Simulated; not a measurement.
Results at the PBE0-D4/def2-TZVP geometry: size of the dipole moment (ωB97M-V/def2-TZVPP) 1.82 D; LUMO energy (PBE0/def2-TZVPP) -1.25 eV; HOMO energy (PBE/def2-TZVPP) -6.43 eV.

Each molecule was computed in one conformer, which needn't be the lowest.

Q: Which molecule gave them?
A. `[CH3][GaH][GeH2][F]`
B. `C1O[SiH2][AsH]1`
C. `F[B]1[AlH][SiH2]S1`
D. `[SiH3][CH2][GaH][SH]`

A: D. The others give `F[B]1[AlH][SiH2]S1`: 2.14, -2.79, -6.06; `C1O[SiH2][AsH]1`: 0.58, -0.53, -6.12; `[CH3][GaH][GeH2][F]`: 2.37, -2.00, -6.36.

Wall time of a run on species here: PBE0-D4/def2-TZVP vibrational analysis, 2.2 min. It ran on 2 threads of Intel Xeon Platinum 8488C. Shared host; development build.
